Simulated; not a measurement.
Q: The table gives one normalised radial function P(r) = r R(r) of Md81+ in [Ar] 3d2 (r in bohr). Method: scalar-relativistic Kohn-Sham, BLYP, spin-polarised, spherical densities, finite nucleus; open shells are filled with parallel spins first (spin-orbit coupling, left out, can overturn this in heavy ions); Fermi nuclear charge, rms radius 5.89 fm (estimated from 0.836 A^(1/3) + 0.57 fm); computed with a radial shooting solver on a logarithmic mesh with Libxc functionals.

| r | P |
|---|---|
| 0.001298 | 0.0004 |
| 0.001787 | 0.0008 |
| 0.002461 | 0.0019 |
| 0.003389 | 0.0044 |
| 0.004668 | 0.0102 |
| 0.006428 | 0.0231 |
| 0.008852 | 0.0519 |
| 0.01219 | 0.1140 |
| 0.01692 | 0.2466 |
| 0.0233 | 0.4983 |
| 0.03209 | 0.9391 |
| 0.0442 | 1.6071 |
| 0.06086 | 2.4085 |
| 0.08382 | 3.0120 |
| 0.1154 | 2.9444 |
| 0.159 | 2.0533 |
| 0.2189 | 0.9013 |
| 0.3015 | 0.2094 |
| 0.4151 | 0.0207 |

Which n and l does it have? It may be an empty orbital.

A: n = 3, l = 2: the number of nodes gives n - l - 1 = 0, the rise at small r (about r^(l+1), flatter next to the nucleus through relativity) gives l, and the extent must fit the shell. The curve is that of 3d down; the table hardly tells the two spins apart. 3d down (empty): eigenvalue -11060.5 eV, 0 radial nodes, <r> = 0.114 bohr, 90 % of the charge inside 0.174 bohr.

Cost: the calculation behind this took 0.14 s (wall time) on one thread (processor not recorded).
